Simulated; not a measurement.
Reactions of CH6BClSi (`CB([SiH3])Cl`).

Program: an electronic-structure code. Geometries: PBE0-D4/def2-TZVP. ΔE: electronic, gas phase. CBS: MP2 limit from def2 TZ/QZ plus the TZ coupled-cluster correction, frozen cores. This one scheme is used for every species, atoms too. Functionals use def2-TZVPP. No spin–orbit coupling; open shells (•) take unrestricted orbitals. Spin–orbit coupling would lower the free atoms: a little for Cl. def2 core potentials past Kr. Bonds to Ga, In, Se are less sure, by a few kJ/mol each and by 10 to 20 or more in all where they break to atoms, as the def2 sets lack core-valence functions. Scalar relativity is left out up to krypton. Each species was taken in one conformer, which may not be the lowest.

| reaction | CCSD/CBS(def2) (kJ/mol) | MP2/CBS(def2) (kJ/mol) | ωB97X-V (kJ/mol) | HF/CBS(def2) (kJ/mol) | CCSD(T)/CBS(def2) (kJ/mol) |
| --- | --- | --- | --- | --- | --- |
| `CB([SiH3])Cl` + `OC=S` → `[SiH3]BCl` + `CC(O)=S` | 5 | 7 | 3 | -4 | 6 |
| `CB([SiH3])Cl` → `C[B][SiH3]`• + Cl• | 501 | 539 | 513 | 380 | 515 |
| `CB([SiH3])Cl` + `C[BH][InH2]` → `CBB(C)[SiH3]` + `[Cl][InH2]` | -45 | -40 | -47 | -58 | -43 |
| `CB([SiH3])Cl` + `F[CH2][AlH][SiH3]` → `F[CH2][Al]([SiH3])[SiH3]` + `CBCl` | -29 | -27 | -28 | -30 | -29 |
| `CB([SiH3])Cl` + H₂Se → `[SiH3]B(Cl)[SeH]` + CH₄ | -78 | -90 | -73 | -64 | -82 |
| `CB([SiH3])Cl` + `BC=C` → `BB(C)Cl` + `C=C[SiH3]` | 18 | 19 | 18 | 15 | 20 |
| `CB([SiH3])Cl` + CH₃OH → `COB([SiH3])Cl` + CH₄ | -143 | -147 | -145 | -147 | -145 |
| `CB([SiH3])Cl` + `C[O][Ga]([OH])[SH]` → `C[O][Ga]([SH])[O][SiH3]` + `CBCl` | -122 | -124 | -118 | -152 | -119 |
| `CB([SiH3])Cl` + `F[CH2][InH2]` → `CB(Cl)CF` + `[SiH3][InH2]` | -94 | -93 | -94 | -103 | -92 |
| `CB([SiH3])Cl` → `B[SiH](C)Cl` | 12 | 12 | 16 | 3 | 15 |

Largest T1 diagnostic: 0.018, for `OC=S`.

Wall-clock times of runs on species here (3 to 15 atoms): PBE0-D4/def2-TZVPP single point (25 runs), 0.25 to 6.5 s each on 2 to 4 threads, plus one NVIDIA H100 GPU for one of the runs; PBE0-D4/def2-TZVP vibrational analysis (19 runs), 1.7 s to 7.9 min each on 2 to 4 threads. They ran on various AMD EPYC, Arm Neoverse and Intel Xeon processors (where recorded). Some hosts and some GPUs were shared with other jobs. The program was a development build.
